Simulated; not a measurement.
The numbers below are computed, except where a source is named.
The tantalum ion Ta4+, configuration [Xe] 4f14 5d1 (the NIST ground configuration). Code: a radial shooting solver on a logarithmic mesh with Libxc functionals. Model: Dirac Kohn-Sham, PBE, spin-unpolarised, spherical densities, finite nucleus; open shells are shared between the two j in proportion to 2j + 1; Fermi nuclear charge, rms radius 5.3507 fm.

Radial electron density D(r) = 4 pi r^2 rho(r):

| r (bohr) | D(r) (e/bohr) |
|---|---|
| 0.002888 | 33.79 |
| 0.003336 | 40.39 |
| 0.003852 | 47.79 |
| 0.004449 | 55.90 |
| 0.005138 | 64.53 |
| 0.005934 | 73.36 |
| 0.006853 | 81.98 |
| 0.007914 | 89.84 |
| 0.00914 | 96.35 |
| 0.01056 | 100.9 |
| 0.01219 | 103.1 |
| 0.01408 | 102.7 |
| 0.01626 | 100.1 |
| 0.01878 | 96.24 |
| 0.02151 | 92.83 |
| 0.02484 | 91.21 |
| 0.02869 | 93.28 |
| 0.03314 | 99.84 |
| 0.03827 | 110.2 |
| 0.0442 | 121.6 |
| 0.05104 | 130.4 |
| 0.05895 | 132.9 |
| 0.06808 | 127.6 |
| 0.07862 | 116.9 |
| 0.0908 | 106.5 |
| 0.1049 | 102.6 |
| 0.1211 | 107.7 |
| 0.1399 | 117.1 |
| 0.1615 | 121.6 |
| 0.1865 | 113.7 |
| 0.2137 | 95.56 |
| 0.2468 | 74.34 |
| 0.285 | 62.26 |
| 0.3292 | 63.17 |
| 0.3802 | 70.34 |
| 0.4391 | 73.10 |
| 0.5071 | 66.01 |
| 0.5856 | 51.87 |
| 0.6763 | 37.20 |
| 0.781 | 26.46 |
| 0.902 | 20.03 |
| 1.042 | 15.94 |
| 1.203 | 12.34 |
| 1.389 | 8.689 |
| 1.605 | 5.373 |
| 1.853 | 2.883 |
| 2.123 | 1.410 |
| 2.452 | 0.5856 |
| 2.832 | 0.2171 |
| 3.27 | 0.07152 |
| 3.777 | 0.02023 |
| 4.362 | 0.004631 |
| 5.037 | 0.0008020 |

D(r) has 4 maxima, at r = 0.0128, 0.0575, 0.160, 0.429 bohr, and minima at 0.0248, 0.104, 0.301 bohr, inside which lie 2.02, 11.15, 29.84 electrons.

Timing: the run behind this took 0.13 s (wall time) on one thread (processor not recorded).
